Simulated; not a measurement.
C$_{2}$H$_{4}$FNO$_{2}$Si, SMILES `CO[SiH](F)N=C=O`. The species carries charge 0 and has multiplicity 1. All single points use the PBE0-D4/def2-TZVP geometry. It is one conformer, not always the lowest.

```xyz
11

C    -0.063   -0.080    1.884
O     0.385    0.881    0.949
Si    0.731    0.640   -0.604
F     2.035   -0.254   -0.767
N    -0.533   -0.212   -1.357
C    -1.165   -0.721   -2.235
O    -1.812   -1.225   -3.059
H    -0.901   -0.659    1.485
H    -0.393    0.449    2.778
H     0.747   -0.763    2.156
H     0.967    1.944   -1.231
```

(1) What is the dipole moment at ωB97M-V/def2-TZVPP? (Estimate.)

(2) And with PBE, r2SCAN, B3LYP? (Estimate.)

(3) Give the Mulliken charges with ωB97M-V, r2SCAN, B3LYP in def2-TZVPP. (Estimate.)

## Answers

(1) The calculation gave: 1.73 D, with components (-0.26, 0.33, 1.68) D in this frame, pointing from negative to positive charge.

(2) Computed: PBE 1.70 D, r2SCAN 1.73 D, B3LYP 1.77 D.

(3) Computed: 
```tsv
atom	ωB97M-V	r2SCAN	B3LYP
C1	-0.18	0.00	-0.13
O2	-0.35	-0.36	-0.36
Si3	0.68	0.73	0.73
F4	-0.30	-0.31	-0.31
N5	-0.29	-0.29	-0.25
C6	0.32	0.30	0.25
O7	-0.22	-0.22	-0.20
H8	0.12	0.07	0.11
H9	0.13	0.07	0.12
H10	0.13	0.07	0.11
H11	-0.03	-0.07	-0.07
```

B3LYP here is the variant with VWN-RPA as its local correlation; programs differ in this.

Wall times of runs on this molecule (11 atoms): B97M-V/def2-TZVPP single point, 12 s; PBE0-D4/def2-TZVPP single point, 27 s; wB97M-V/def2-TZVPP single point, 31 s; PBE0-D4/def2-TZVP vibrational analysis, 68 s; PBE0-D4/def2-TZVP relaxation, 76 s. They ran on one NVIDIA H100 GPU, with 2 threads of AMD EPYC 7R13. The hosts and some GPUs were shared, so the times are rough. The program was a development build.
